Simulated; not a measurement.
One composition, many first guesses: Ga(Me)2(NH2). Multiplicity 1 throughout.

Start A:

```xyz
12

Ga    -0.5571     0.0050     0.0133
C     -0.5571     0.0050     2.0473
H     -0.1985    -0.9517     2.4349
H     -1.5592     0.1796     2.4446
H      0.1052     0.7863     2.4266
C     -0.5571     0.0050    -2.0203
H      0.0264    -0.8343    -2.4061
H     -0.1144     0.9263    -2.4060
H     -1.5725    -0.0847    -2.4143
N      1.2705     0.0050     0.0133
H      1.8510     0.7495    -0.3531
H      1.8629    -0.7910     0.2199
```
Charge 0, spin multiplicity 1.

Calculation: PBE0/def2-TZVP, restricted as run.

```tsv
	start	first stationary point	final structure	point group	ΔE (kcal/mol)
A	ligands placed rigidly round Ga1: T-shaped	minimum	same bonds, trigonal planar	C2v	0.0
B	ligands placed rigidly round Ga1: trigonal pyramidal	minimum	same bonds, trigonal planar	C2v	0.0
C	reference geometry (rough xTB geometry)	minimum	same bonds, trigonal planar	C2v	0.0
D	T-shaped, trans C/N	minimum	same bonds, trigonal planar	C2v	0.0
E	ligands placed rigidly round Ga1: trigonal planar	minimum	same bonds, trigonal planar; against D: one nearly free methyl left slightly turned, H–C–Ga–N torsions 3/16/104/117/124/138° against 1/120/121/122°	C1	0.0
F	pyramidal, angles summing to 284°	minimum	same bonds, trigonal planar	C2v	0.0
G	trigonal planar	first-order saddle (Cs; trigonal planar; against the end: another conformation, H–C–Ga–N torsions 1/59/60/120/122/179° against 2/3/118/119/123/124°)	same bonds, trigonal planar	C2v	0.0
```

A symmetric start tends to keep its symmetry and may stop on a saddle point; such points were followed down their imaginary modes. "Minimum" means no imaginary mode beyond 40i cm⁻¹. Relaxations stop at forces of 0.004 eV/Å, which fixes a methyl's rotation only loosely, so E's C1 label doesn't show a separate conformer. ΔE is the electronic energy of the final structure above the lowest one found. Bonds are judged by distance (1.2 times the sum of covalent radii, 1.32 for bridging hydrogen, 1.5 where pieces are held stiffly; atoms across a flat four-ring of two O, N, S or halogen bridges, and doubly bridged s-block atoms, are not joined). A few starts can't show that the lowest structure is among them.
